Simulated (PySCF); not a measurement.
All values below come from PBE-D3(BJ)/def2-TZVP // PBE0-D3(BJ)/def2-SVP (PySCF). Gas-phase values, no solvent. One relaxed conformer stands for a flexible species; it need not be the lowest. Excitations are Tamm–Dancoff values on a coarser integration grid. The basis has no diffuse functions, so Rydberg states are missing or too high.

Reference species (SMILES): `Bc1cc2ccc(O)ccc-2c1` (neutral, multiplicity 1).

* **HOMO**: -5.10 eV
* **HOMO–LUMO gap**: 1.85 eV
* **S1 excitation (TDA)**: 2.09 eV

Changed species: `Bc1cc(O)ccc2cccc1-2`.

Task: What does the change do to the HOMO, HOMO–LUMO gap and S1 excitation (TDA)?

Result: the HOMO rises by 0.08 eV, to -5.02 eV; the HOMO–LUMO gap falls by 0.33 eV, to 1.52 eV; the S1 excitation (TDA) falls by 0.32 eV, to 1.77 eV.
